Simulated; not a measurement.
```yaml
crystal:
  periodic: [false, false, false]
  atoms:
    - {symbol: C, position_ang: [2.855897, 4.019487, 4.157020]}
    - {symbol: O, position_ang: [1.723951, 2.891591, 2.095589]}
    - {symbol: Hf, position_ang: [0.111913, 0.573294, -0.223312]}
    - {symbol: O, position_ang: [-3.023813, 2.185931, -1.196781]}
    - {symbol: C, position_ang: [-5.572482, 2.578107, -1.596195]}
    - {symbol: O, position_ang: [2.194662, 0.590181, -3.227072]}
    - {symbol: C, position_ang: [3.665108, -0.134515, -5.255988]}
    - {symbol: C, position_ang: [-2.258509, -2.525923, 2.563532]}
    - {symbol: C, position_ang: [-2.344369, -3.540941, 0.092353]}
    - {symbol: C, position_ang: [0.133198, -4.211864, -0.608215]}
    - {symbol: C, position_ang: [1.760279, -3.604179, 1.421540]}
    - {symbol: C, position_ang: [0.274051, -2.582528, 3.386960]}
    - {symbol: H, position_ang: [4.745498, 4.718490, 3.671701]}
    - {symbol: H, position_ang: [1.734448, 5.628208, 4.827995]}
    - {symbol: H, position_ang: [3.059635, 2.685820, 5.735548]}
    - {symbol: H, position_ang: [-6.699503, 0.941281, -0.992209]}
    - {symbol: H, position_ang: [-6.239963, 4.230799, -0.538299]}
    - {symbol: H, position_ang: [-5.963205, 2.910147, -3.604529]}
    - {symbol: H, position_ang: [2.773501, 0.407363, -7.046867]}
    - {symbol: H, position_ang: [5.529816, 0.766766, -5.176401]}
    - {symbol: H, position_ang: [3.956742, -2.190404, -5.288464]}
    - {symbol: H, position_ang: [-3.852453, -1.815007, 3.623202]}
    - {symbol: H, position_ang: [-4.014776, -3.733110, -1.065588]}
    - {symbol: H, position_ang: [0.700642, -5.007603, -2.400352]}
    - {symbol: H, position_ang: [3.784432, -3.870202, 1.458551]}
    - {symbol: H, position_ang: [0.965280, -1.911150, 5.186301]}
basis:
  gaussian: {orbitals: def2-SVPD, fitting: {mean_field: cc-pVTZ-jkfit}}
total_charge: 1
magnetization: {spin_polarized: true, initial_magnetization: 1}
hamiltonian: {xc: {name: B2GP-PLYP}}
```

```sh
$ dft run in.yaml --threads 11 --pin off --events-out ev --progress --plain --max-ram 174080MiB --backend cuda --devices 0, --max-vram 75GiB
```

Q: How does the program answer? (Best estimate.)

A: Computed: The input was rejected before any iteration.
```
Functional definition: B2GP-PLYP
  name "B2GP-PLYP"
  cite "Karton, Tarnopolsky, Lamère, Schatz & Martin, J. Phys. Chem. A 112, 12868 (2008) doi:10.1021/jp801805p"
  cite "Becke, Phys. Rev. A 38, 3098 (1988) doi:10.1103/PhysRevA.38.3098"
  cite "Lee, Yang & Parr, Phys. Rev. B 37, 785 (1988) doi:10.1103/PhysRevB.37.785"
  parameter a = 0.65
  parameter c = 0.36
  exchange = (1 - a)*b88_x + a*exact_x
  correlation = (1 - c)*lyp_c + c*(mp2_os + mp2_ss)
Error: <dir> the basis set cc-pVTZ-JKFIT has no functions for Hf
```
